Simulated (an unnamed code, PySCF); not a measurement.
Gas-phase reaction R1 + R2 → P1, each structure at its B3LYP-D3(BJ)/def2-TZVP stationary point, reached from a drawn start (curvature not checked).
R1, H2O (SMILES O) (charge 0, multiplicity 1):
```xyz
3

O      0.000     0.000     0.390
H      0.000     0.765    -0.195
H      0.000    -0.765    -0.195
```
P1, H8O2Sn2 (SMILES [OH][SnH3].[OH][SnH3]) (charge 0, multiplicity 1):
```xyz
12

Sn    -1.747    -0.477     0.957
H     -2.840    -1.638     1.609
H     -1.857    -0.428    -0.740
H     -1.917     1.020     1.751
O      0.056    -1.257     1.383
H      0.040    -1.881     2.115
Sn     1.511     0.853    -1.651
H      1.210     2.370    -2.371
H      0.704    -0.419    -2.465
H      3.182     0.524    -1.476
O      0.718     1.044     0.159
H      0.941     0.290     0.730
```
R2: H6OSn2 (SMILES [SnH3][O][SnH3]), charge 0, multiplicity 1.

P less R. No zero-point or thermal terms; no spin–orbit coupling. One arrangement of each flexible species, with no search for the lowest. No counterpoise correction.

The values were computed with the unnamed code with Gaussian orbitals; PySCF for M06-2X and the D3/D4 terms. No computed number here is a measurement. Elements past Kr take the def2 small-core potentials, without spin–orbit coupling.

Q: One of these levels gives -4.75 kcal/mol for the reaction energy. Which one is it?
A. HF/def2-QZVPPD
B. M06-2X/def2-TZVPPD
C. PBE/def2-TZVPPD
D. BLYP-D4/def2-TZVPPD

A: C, PBE/def2-TZVPPD. The others give -0.16 (HF/def2-QZVPPD), -5.77 (BLYP-D4/def2-TZVPPD), -6.43 (M06-2X/def2-TZVPPD)
